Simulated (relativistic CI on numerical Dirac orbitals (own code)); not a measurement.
Line list: Electric-dipole lines, Ds12+

These numbers are calculated, not measured: Dirac-Coulomb-Breit CI, orbitals from a KLI potential per configuration, model QED (radiative potential, 1s self-energy scaled to tabulated hydrogen-like ionisation energies), unscaled Slater integrals (own radial code, finite nucleus).

Configuration list (outside the closed core [Xe] 4f14 5d10): 5f¹²6s²6p⁶, 5f¹⁴6s²6p⁴, 5f¹³6s²6p⁵, 5f¹²6s²6p⁵6d, 5f¹⁴6p⁶, 5f¹⁴6s6p⁵, 5f¹³6s6p⁶, 5f¹³6s²6p⁴6d, 5f¹²6s²6p⁵6f, 5f¹³6s²6p⁴7s, 5f¹²6s6p⁶6d, 5f¹¹6s²6p⁶6d, 5f¹²6s²6p⁵7s, 5f¹³6s6p⁵6d, 5f¹³6s²6p⁴7p, 5f¹³6p⁶7s. Levels of other configurations are missing.

```
λ vac (Å)               Lower                    Upper   A (s⁻¹)  log gf  S velocity/length
   135.80  5f¹⁴6s²6p⁴ ³P2 [1]     5f¹⁴6s6p⁵ ¹P°1 [141]  4.66e+11    0.59               0.81
   141.09  5f¹⁴6s²6p⁴ ¹S0 [2]     5f¹⁴6s6p⁵ ¹P°1 [141]  2.20e+11    0.30               0.96
   144.76  5f¹⁴6s²6p⁴ ³P2 [1]     5f¹⁴6s6p⁵ ³P°2 [126]  2.87e+11    0.65               0.88
   157.25  5f¹⁴6s²6p⁴ ³P2 [1]   5f¹³6s²6p⁴6d ³D°3 [89]  7.29e+10    0.28               0.95
   160.32  5f¹³6s²6p⁵ ³F4 [3]  5f¹³6s²6p⁴7s ³D°3 [190]  8.15e+10    0.34               0.78
   163.61  5f¹³6s²6p⁵ ³G5 [5]  5f¹³6s²6p⁴7s ³G°5 [179]  9.19e+10    0.61               0.75
   196.03  5f¹³6s²6p⁵ ¹F3 [4]  5f¹³6s²6p⁴6d ¹F°3 [122]  7.98e+10    0.51               0.64
   197.78  5f¹³6s²6p⁵ ³F4 [3]  5f¹³6s²6p⁴6d ³G°5 [121]  7.21e+10    0.67               0.71
   199.56  5f¹³6s²6p⁵ ³F4 [3]  5f¹³6s²6p⁴6d ³F°4 [119]  7.31e+10    0.59               0.64
   199.60  5f¹³6s²6p⁵ ³G5 [5]  5f¹³6s²6p⁴6d ³G°5 [121]  8.55e+10    0.75               0.59
   199.83  5f¹³6s²6p⁵ ¹F3 [4]  5f¹³6s²6p⁴6d ³F°4 [119]  9.26e+10    0.70               0.66
   200.20  5f¹³6s²6p⁵ ³F2 [8]  5f¹³6s²6p⁴6d ³F°3 [135]  1.21e+11    0.71               0.65
   200.89  5f¹³6s²6p⁵ ³G5 [5]  5f¹³6s²6p⁴6d ³H°6 [120]  1.76e+11    1.14               0.69
   201.43  5f¹³6s²6p⁵ ³G4 [9]  5f¹³6s²6p⁴6d ³H°5 [138]  1.79e+11    1.08               0.69
   201.64  5f¹³6s²6p⁵ ³G4 [9]  5f¹³6s²6p⁴6d ³G°4 [137]  1.04e+11    0.76               0.57
   202.42  5f¹³6s²6p⁵ ³F4 [3]  5f¹³6s²6p⁴6d ³G°5 [114]  4.89e+10    0.52               0.62
   203.18  5f¹³6s²6p⁵ ³F3 [7]  5f¹³6s²6p⁴6d ³G°4 [129]  8.61e+10    0.68               0.64
   203.85  5f¹³6s²6p⁵ ¹D2 [6]  5f¹³6s²6p⁴6d ¹D°2 [123]  1.23e+11    0.58               0.61
   203.88  5f¹³6s²6p⁵ ¹D2 [6]  5f¹³6s²6p⁴6d ¹F°3 [122]  7.32e+10    0.50               0.62
   204.90  5f¹³6s²6p⁵ ¹F3 [4]  5f¹³6s²6p⁴6d ¹D°2 [107]  8.27e+10    0.42               0.57
```

Terms are leading LS components. Brackets give the number of a level in order of energy, since labels repeat. The list gives strong lines, with weight on those to low levels, among the lowest 200 of 2953 levels, so that lines to higher ones, which can be the strongest, are missing. Levels whose partners in the same complex of configurations lie outside the list can be far off, and so can their lines. Rates are taken at the computed energies, electric ones in the length gauge. A velocity-to-length ratio far from 1 marks an uncertain rate.

At this charge transitions that keep the count of f electrons are usually good to a few per cent. Levels and lines within the n = 5 or 6 shells can be off by up to 10 % or somewhat more, and those that change n by about 2 %, since core polarisation is missing. Levels that differ in their count of f electrons can be misplaced by several ten thousand cm⁻¹, since the correlation energy of f electrons is missing or only estimated; rates across such gaps can be off by orders of magnitude. The computed lowest level isn't the tabulated ground level, which NIST ASD gives as 5f12 3H6; for such ions that label comes from theory and may be the wrong one.

LS names give the leading component of a level, which can be under half, so a name can repeat, a term be missing and a line seem to break the LS rules.

Time and hardware: the calculation behind this needed 2.2 s of wall time on one thread (processor not recorded).
